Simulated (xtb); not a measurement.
H$_{6}$AgN$_{2}$ (SMILES [NH3]->[Ag+]<-[NH3]), charge +1, singlet, geometry from GFN2-xTB (such geometries of metal compounds can be far from the true shape). Base run: GFN2-xTB run with xtb.

Here is a job for xtb.
```
$ xtb mol.xyz --gfn 2 --chrg 1 --uhf 0 --json

# file mol.xyz
9

Ag    -0.00000000    -0.00000000     0.00000000
N     -1.24067725    -0.67082294     1.77286030
H     -1.65718678     0.11188149     2.27566513
H     -0.69325101    -1.19150804     2.45706103
H     -2.01203145    -1.27912100     1.50100505
N      1.24067725     0.67082294    -1.77286030
H      0.99615131     1.60911881    -2.08706888
H      1.12783478     0.06007285    -2.58104964
H      2.23848315     0.68955590    -1.56561269
```

Each row names what was changed in the base input (with any setting that the change needs).

| change | ΔE vs base (kcal/mol) | SCF cycles |
|---|---|---|
| base | 0.000 | 10 |
| charge = 2; multiplicity = 2 | 440.1 | 17 |
| charge = 2; multiplicity = 4 | 603.3 | 20 |
| charge = 3; multiplicity = 1 | 1043.0 | 19 |
| charge = 1; multiplicity = 5 | 314.2 | 31 |
| charge = 1; multiplicity = 3 | 128.8 | 11 |
| charge = 0; multiplicity = 2 | -153.0 | 10 |

All states are at the same geometry, so the differences are vertical. In GFN-xTB differences between charges lack an empirical shift and aren't ionisation energies, and spin states lack spin polarisation.
